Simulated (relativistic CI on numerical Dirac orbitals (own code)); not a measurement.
## Inner-shell lines of Fm⁷²⁺

Method of calculation: Dirac-Coulomb-Breit CI, orbitals from a KLI potential per configuration, model QED (radiative potential, 1s self-energy scaled to tabulated hydrogen-like ionisation energies), unscaled Slater integrals (own radial code, finite nucleus).

Configurations in the expansion (outside the closed core 1s2 2s2 3s2 3p6 3d10): 2p6, 2p5 4s, 2p5 4d. Levels of other configurations are missing.

The table holds the strongest lines. The upper levels have an inner-shell vacancy. Auger decay, open to those above the ionisation limit, is not computed, and radiative decays to configurations outside the model are missing too. Absolute energies can be off by a few tenths of a per cent, so close lines can change order. LS names give the leading component, which can be well under half, for lower levels too. Brackets number the levels in order of energy.

| E (eV) | Upper | Lower | A (s⁻¹) | gA (s⁻¹) |
| --- | --- | --- | --- | --- |
| 19857.2 | 2p5 4s 1P°_1 [3] | 2p6 1S_0 [1] | 1.95e+14 | 5.86e+14 |
| 20776.2 | 2p5 4d 3P°_1 [6] | 2p6 1S_0 [1] | 1.62e+14 | 4.86e+14 |
| 20895.2 | 2p5 4d 1P°_1 [11] | 2p6 1S_0 [1] | 2.48e+15 | 7.44e+15 |
| 25668.8 | 2p5 4s 3P°_1 [13] | 2p6 1S_0 [1] | 5.57e+13 | 1.67e+14 |
| 26598.5 | 2p5 4d 3D°_1 [15] | 2p6 1S_0 [1] | 1.84e+15 | 5.52e+15 |

Timing: the run behind this took 0.15 s of wall time on one thread (processor not recorded).
